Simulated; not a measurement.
All-electron atom: Cn I in [Rn] 5f14 6d10 7s1 7d1 (a chosen configuration; the ground configuration is not known). Method: Dirac Kohn-Sham, revPBE, spin-unpolarised, spherical densities, finite nucleus; open shells fill j = l - 1/2 first; Fermi nuclear charge, rms radius 6.07 fm (estimated from 0.836 A^(1/3) + 0.57 fm); computed with a radial shooting solver on a logarithmic mesh with Libxc functionals.

Unscreened Slater integrals over Kohn-Sham orbitals (eV). Large and small components are both included. Empty in this configuration: 7p1/2.

integral            value
F0(7d3/2,7d3/2)    2.3912
F2(7d3/2,7d3/2)    1.2901
F0(7d3/2,6d5/2)    3.0668
F2(7d3/2,6d5/2)   0.23938
G2(7d3/2,6d5/2)  0.032127
G4(7d3/2,6d5/2)  0.025848
F0(7d3/2,7s1/2)    3.0533
G2(7d3/2,7s1/2)  0.052678
F0(7d3/2,6d3/2)    3.0700
F2(7d3/2,6d3/2)   0.21152
G0(7d3/2,6d3/2)  0.024880
G2(7d3/2,6d3/2)  0.029815
F0(7d3/2,7p1/2)    3.0381
G1(7d3/2,7p1/2)   0.20127
F0(6d5/2,6d5/2)    13.968
F2(6d5/2,6d5/2)    7.3571
F4(6d5/2,6d5/2)    4.9009
F0(6d5/2,7s1/2)    11.658
G2(6d5/2,7s1/2)    4.3576
F0(6d5/2,6d3/2)    14.489
F2(6d5/2,6d3/2)    7.6184
G2(6d5/2,6d3/2)    7.5732
G4(6d5/2,6d3/2)    5.0580
F0(6d5/2,7p1/2)    9.9817
G3(6d5/2,7p1/2)    2.3393
F0(7s1/2,7s1/2)    10.441
F0(7s1/2,6d3/2)    11.915
G2(7s1/2,6d3/2)    3.8626
F0(7s1/2,7p1/2)    9.2514
G1(7s1/2,7p1/2)    6.0404
F0(6d3/2,6d3/2)    15.080
F2(6d3/2,6d3/2)    7.9829
F0(6d3/2,7p1/2)    10.134
G1(6d3/2,7p1/2)    2.8204
F0(7p1/2,7p1/2)    8.4224

Timing: the calculation behind this took 0.34 s on one thread (processor not recorded).
